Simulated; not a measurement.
Harmonic frequencies (cm⁻¹) at PBE0-D4/def2-TZVP from the program: 92, 100, 141, 150, 170, 351, 458, 499, 510, 707, 763, 792, 866, 930, 933, 1260, 1434, 1441, 2200, 2217, 2238, 3043, 3129, 3143.

(1) Which molecule is it?
A. `CO[B]OC`•
B. `[CH3][Sb][CH3]`•
C. `C[Si]([SiH3])Br`•
D. `[CH2][Ga]([CH3])[Cl]`•

Answers

(1) C.

Wall-clock times of runs on species here: PBE0-D4/def2-TZVP vibrational analysis (4 runs), 63 s to 2 min each. They ran on 2 to 4 threads of various AMD EPYC, Arm Neoverse and Intel Xeon processors (where recorded), plus one NVIDIA H100 GPU for one of the runs. Some shared hosts and GPUs; development build.
